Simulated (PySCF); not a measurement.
Method: PBE-D3(BJ)/def2-TZVP // PBE0-D3(BJ)/def2-SVP run with PySCF. Isolated molecules, 0 K electronic values unless said otherwise. One relaxed conformer stands for a flexible species; it need not be the lowest. Excitations are Tamm–Dancoff values on a coarser integration grid. The basis has no diffuse functions, so Rydberg states are missing or too high.

Reference species (SMILES): `COc1c([SiH3])sc2ccsc12` (C–O–C–C torsion 177°) (neutral, multiplicity 1).

```
Quantity              Result
-------------------  -------
S1 excitation (TDA)  3.89 eV
S1–T1 gap (TDA)      1.09 eV
```

Changed species: `COc1csc2cc([SiH3])sc12` (C–O–C–C torsion 0°).

Q: Give the shifts of the S1 excitation (TDA) and S1–T1 gap (TDA).

A: the S1 excitation (TDA) is nearly the same; the S1–T1 gap (TDA) decreases by 0.14 eV, to 0.95 eV.
